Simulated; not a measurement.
Q: Valence configurations of Fr I (all share [Rn]). Method: scalar-relativistic Kohn-Sham, r2SCAN, spin-polarised, spherical densities, finite nucleus; open shells are filled with parallel spins first (spin-orbit coupling, left out, can overturn this in heavy ions); meta-GGA in the generalised Kohn-Sham scheme; Fermi nuclear charge, rms radius 5.6951 fm; computed with a radial shooting solver on a logarithmic mesh with Libxc functionals. Order these by energy: 7s1; 6d1; 7p1; 6d0.5 7s0.5.

A: From the lowest, in eV above it: 7s1 0.000; 6d0.5 7s0.5 1.083; 7p1 1.600; 6d1 2.033. NIST lists [Rn] 7s1 as the ground configuration; this level of theory agrees among the configurations tried. The energies are those of spherical high-spin densities, not of single terms. No valid solution was reached for [Rn] 5f1.

Timing: 5 timed runs behind this (1 unconverged or failed) lasted 0.36 to 4 s of wall time each (median 0.38 s), on one thread (processor not recorded).
